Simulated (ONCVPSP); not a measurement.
**Configuration tests for francium (Fr) (ONCV)**

* Element: Fr
* Generator: ONCVPSP 4.0.1
* Type: optimised norm-conserving Vanderbilt (ONCV)
* Functional: BLYP
* Relativity: scalar-relativistic
* Frozen core: [Xe] 4f14 5d10
* Valence charge: 9
* Reference configuration: 6s2 6p6 7s0.5 7p0.5
* Partial waves: 6s+7s: rc 2.65 bohr, ncon 4, nbas 7, qcut 4.6 1/bohr, 2 projectors; 6p+7p: rc 3.50 bohr, ncon 3, nbas 7, qcut 5 1/bohr, 3 projectors, debl 3.3 Ha; d scattering state at 0.03 Ha: rc 2.65 bohr, ncon 4, nbas 9, qcut 3.6 1/bohr, 1 projector; f scattering state at 0.16 Ha: rc 2.75 bohr, ncon 4, nbas 7, qcut 4 1/bohr, 2 projectors, debl 1.6 Ha
* Local potential: polynomial inside 1.95 bohr (lpopt 5, dvloc0 4 Ha)
* Core correction: none

Energies are relative to the spin-unpolarised reference configuration 6s2 6p6 7s0.5 7p0.5; without spin polarisation the order of configurations can differ from experiment.

```tsv
valence configuration	charge	ΔE all-electron (eV)	error AE − PS (meV)
6s2 6p6 7s1 7p0	0	-0.820	0.0
6s2 6p6 7s0.5 7p0	+0.5	0.708	-0.2
6s2 6p6 6d0.5 7s0.5 7p0	0	0.163	-1.5
```

**Question.** What are ΔE and the potential's error for 6s2 6p6 7s0 7p0?

**Answer.** ΔE = 3.233 eV all-electron; the error (AE − PS) is -0.2 meV.

Levels in the configuration 6s2 6p6 7s1 7p0:

```csv
level,all-electron (eV),pseudo (eV)
6s,-28.254,-28.254
6p,-11.968,-11.969
7s,-2.115,-2.116
```

Run time: the ONCVPSP run behind this took 6.6 s on one thread (processor not recorded).
